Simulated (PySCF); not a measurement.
An unknown is described by computed data only.

Formula: CH7Ge2NSi.

* UV, first state: lowest singlet excitation: 6.33 eV (196 nm, f = 0.030) [TDDFT B3LYP/def2-SVPD]
* NMR, other nuclei: isotropic shieldings of nuclei other than C and H, by class: -110 (1 N), 447 (1 Si), 1625 (1 Ge), 1643 (1 Ge) ppm [GIAO PBE0/pcSseg-1]
* Dipole: 4.25 D [B3LYP/def2-SVPD]
* 13C NMR: chemical shifts (computed TMS as zero) by class: 122.8 (1 C) ppm [GIAO PBE0/pcSseg-1]
* Polarisability: 113.5 au [B3LYP/def2-SVPD]
* Valence photoelectron: vertical ionisation energy: 9.96 eV [ΔSCF B3LYP/def2-SVPD]
* 1H NMR: chemical shifts (computed TMS as zero) by class: 4.28 (1 H), 3.89 (3 H), 3.86 (3 H) ppm [GIAO PBE0/pcSseg-1]
* Triplet: lowest triplet excitation (Tamm–Dancoff): 5.55 eV [TDA B3LYP/def2-SVPD]
* XPS: Si2p3/2 107.0, C1s 291.3, N1s 404.6, Si1s 1846.7 eV [ΔSCF SCAN, pcX-2 on the ionised atom, pcseg-1 elsewhere, spin-free X2C, 2p3/2 from a spin–orbit splitting computed afterwards within the 2p shell]
* Rotational structure: rotational constants A, B, C: 1.827, 1.031, 0.745 GHz [PBE0-D3(BJ)/def2-SVP]

Electronic properties: PySCF, gas phase, density fitting. Levels stand in brackets. Geometry: PBE0-D3(BJ)/def2-SVP; no solvent, vibrations or thermal averaging. The calculation (core ionisation apart) is non-relativistic and has no spin–orbit coupling, an omission that weighs most on germanium. NMR classes are plain means over equivalent atoms (diastereotopic ones count apart unless rotation or inversion swaps them), as if these changed places fast.

Problem. Propose a structure and show how it fits.

Solution. Numbering: `[N:1]#[C:2][Ge@H:3]([SiH3:4])[GeH3:5]`. The one carbon: cyano carbon [C2] (122.8 ppm). Hydrogen classes from least to most shielded: 1 H on a germanium bonded to C, Ge, Si and H, Ge3 (4.28 ppm), 3 H on an SiH3 silicon, Si4 (3.89 ppm), 3 H on a germanium bonded to Ge and 3 H, Ge5 (3.86 ppm). The other shieldings belong to: -110 ppm, cyano nitrogen [N1]; 447 ppm, SiH3 silicon [Si4]; 1625 ppm, germanium bonded to C, Ge, Si and H [Ge3]; 1643 ppm, germanium bonded to Ge and 3 H [Ge5]. The core levels belong to: Si2p3/2 107.0 eV, SiH3 silicon [Si4]; C1s 291.3 eV, cyano carbon [C2]; N1s 404.6 eV, cyano nitrogen [N1]; Si1s 1846.7 eV, SiH3 silicon [Si4]. No core level of Ge was computed. The hole state at 291.3 eV has ⟨S²⟩ = 0.82 against 0.75, so that value is less sure. The first electron is taken from the HOMO, whose largest Löwdin shares are 0.26 on the germanium bonded to C, Ge, Si and H, 0.21 on the germanium bonded to Ge and 3 H, 0.17 on the SiH3 silicon and 0.09 on the cyano nitrogen. The optimised geometry has point group C1 and is an asymmetric top. Structure: `N#[C][Ge@H]([SiH3])[GeH3]`. Computed isomers that give other values at the same levels: `N#[C][GeH2][GeH2][SiH3]` (rotational constant A: 2.008 GHz; this holds for the one conformer computed). The assignments are read from this structure; whether some other isomer fits the data as well wasn't checked. The mirror image fits equally. NMR values of atoms bound to Ge lack the spin–orbit term that these neighbours bring.

Time and hardware: 5 timed runs behind this (inputs of 12 atoms) took 45 s to 4.7 min of wall time each (median 2.3 min), on one thread of Arm Neoverse N1 (where recorded). Of these: PBE0/pcSseg-1 NMR shielding, 45 s; PBE0-D3(BJ)/def2-SVP geometry optimisation (2 runs), 2.3 to 4.7 min each; TDDFT B3LYP/def2-SVPD, 3.8 min. This isn't a like-for-like benchmark. Some hosts were shared with other jobs, which can slow a run.
